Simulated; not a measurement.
The hafnium ion Hf4+, configuration [Xe] 4f14. Calculated with a radial shooting solver on a logarithmic mesh with Libxc functionals: scalar-relativistic Kohn-Sham, LDA (Slater exchange, Perdew-Wang correlation), spin-unpolarised, spherical densities, finite nucleus; Fermi nuclear charge, rms radius 5.347 fm.

Normalised radial functions P(r) = r R(r), r in bohr:

r,3d,4d,5s
0.0006953,0.0000,0.0000,0.0445
0.00092,0.0000,0.0000,0.0554
0.001208,0.0001,0.0000,0.0683
0.001598,0.0001,0.0001,0.0839
0.002097,0.0002,0.0001,0.1014
0.002775,0.0005,0.0003,0.1214
0.003642,0.0011,0.0005,0.1418
0.004819,0.0023,0.0011,0.1617
0.006326,0.0048,0.0023,0.1766
0.00837,0.0101,0.0050,0.1818
0.01099,0.0207,0.0102,0.1700
0.01454,0.0427,0.0210,0.1316
0.01908,0.0846,0.0416,0.0619
0.02525,0.1661,0.0814,-0.0432
0.0334,0.3133,0.1528,-0.1658
0.04384,0.5516,0.2668,-0.2624
0.05801,0.9234,0.4392,-0.2758
0.07614,1.4009,0.6462,-0.1506
0.1007,1.9284,0.8341,0.1098
0.1322,2.3009,0.8662,0.3574
0.175,2.3225,0.5891,0.3756
0.2297,1.9024,-0.0328,0.0431
0.3039,1.1848,-0.8458,-0.4424
0.3989,0.5405,-1.4177,-0.5850
0.5278,0.1591,-1.4762,-0.1285
0.6927,0.0295,-1.0883,0.6045
0.9166,0.0027,-0.5693,1.0844
1.213,0.0001,-0.2063,1.0169
1.592,0.0000,-0.0508,0.6255
2.106,0.0000,-0.0070,0.2457
2.765,0.0000,-0.0005,0.0604
3.658,0.0000,0.0000,0.0075

3d: eigenvalue -1697.2 eV, 0 radial nodes, <r> = 0.189 bohr, 90 % of the charge inside 0.294 bohr. 4d: eigenvalue -247.84 eV, 1 radial node at r = 0.227 bohr, <r> = 0.536 bohr, 90 % of the charge inside 0.805 bohr. 5s: eigenvalue -108.18 eV, 4 radial nodes at r = 0.0227, 0.0905, 0.235, 0.555 bohr, <r> = 1.12 bohr, 90 % of the charge inside 1.61 bohr.

The run behind this took 0.17 s (wall time) on one thread of Arm Neoverse N1. The host was shared with other jobs.
